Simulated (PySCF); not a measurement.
Cl2Sn, charge +1, doublet, geometry from GFN2-xTB (such geometries of metal compounds can be far from the true shape) (a state made from the parent by changing its charge; the spin is typed, not shown lowest) (core potentials on Sn).

Input for PySCF:
```python
from pyscf import gto, scf, dft

mol = gto.Mole()
mol.atom = '''
    Sn    0.00755256   -0.00709993    0.44602132
    Cl    1.31419946    1.64977004   -0.65225992
    Cl   -1.33641287   -1.62888789   -0.65956749
'''
mol.basis = 'def2-svp'
mol.ecp = {'Sn': 'def2-svp'}
mol.charge = 1
mol.spin = 1
mol.verbose = 4
mol.build()

mf = dft.UKS(mol)
mf.xc = 'wb97m_v'
mf.grids.atom_grid = (99, 590)
mf.grids.prune = None
mf.kernel()
```

Task: What does this run give for the total energy, Mulliken (on the basis functions themselves) charges in atom order?

Result: 
The total energy is -1134.0615 Eh and the Mulliken (on the basis functions themselves) charges in atom order is Sn1 1.05, Cl2 -0.03, Cl3 -0.03.

These values belong to the state on which the SCF converged, which isn't shown to be the lowest.
